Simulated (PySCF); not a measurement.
Electrostatic solvation of a mixed set.

All values: wB97X-D/pcSseg-2 (PySCF, non-relativistic), each on one gas-phase PBE0-D3(BJ)/def2-TZVP geometry that isn't relaxed in the solvent. The solvent is an IEF-PCM continuum (Bondi radii, 1.10 Å for H, scaled by 1.2). The model holds no explicit solvent molecules, cavitation or dispersion.

Task: Order them by E(solvent) − E(gas) in chloroform (ε = 4.711), most negative first (kJ/mol).
A. chlorodimethylsilane (`Cl[SiH](C)C`)
B. `[CH3:1][CH2:2][SiH2:3][Cl:4]` with C1–C2–Si3–Cl4 179° (ethylchlorosilane)
C. tetramethylborate (`C[B-](C)(C)C`)
D. `CC(Cl)Cl`
E. `[CH3:1][CH:2]([CH3:3])[S:4](=[O:5])(=[O:6])[OH:7]` with C1–C2–S4–O5 -171°, C2–S4–O7–H -109°
F. `[Cl:1][CH2:2][CH2:3][Cl:4]` with Cl1–C2–C3–Cl4 180°
G. `[CH3:1][CH2:2][CH2:3][S:4](=[O:5])(=[O:6])[OH:7]` with C1–C2–C3–S4 73°, C2–C3–S4–O5 -72°, C3–S4–O7–H -106°

Result: C (-160.6), G (-32.1), E (-31.3), F (-11.4), D (-10.0), A (-7.7), B (-5.5).

```
         SMILES  charge  ΔE (kJ/mol)  polarisation term (kJ/mol)  HOMO shift (eV)  dipole gas (D)  dipole solvent (D)  atoms
   C[B-](C)(C)C      -1       -160.6                      -162.0            -3.33               –                   –     17
  CCCS(=O)(=O)O       0        -32.1                       -36.1            +0.02            3.93                4.79     15
CC(C)S(=O)(=O)O       0        -31.3                       -35.0            -0.02            4.04                4.88     15
         ClCCCl       0        -11.4                       -12.5            +0.07            0.00                0.00      8
       CC(Cl)Cl       0        -10.0                       -11.3            -0.03            2.19                2.67      8
    C[SiH](C)Cl       0         -7.7                        -8.6            +0.04            2.25                2.72     11
     CC[SiH2]Cl       0         -5.5                        -6.1            +0.10            2.14                2.52     11
```

The ion comes first with 160.6 kJ/mol, the neutral species gain 32.1 at most. Over the 6 neutral species the correlation coefficient of ΔE with the squared gas-phase dipole is -0.91. The polarisation term is half the interaction of the solute with the induced surface charges. No dipole is given for ions, as it depends on the origin.

wB97X-D is run here without its empirical dispersion term; that term would change no orbital, density or response property at a fixed geometry.

Time and hardware: 14 timed runs behind this (wB97X-D/pcSseg-2 NMR shielding; inputs of 8 to 17 atoms) needed 21 s to 1.8 min of wall time each (median 32 s), on one thread of various Arm Neoverse and Intel Xeon processors. The hosts were shared with other jobs, which can slow a run.
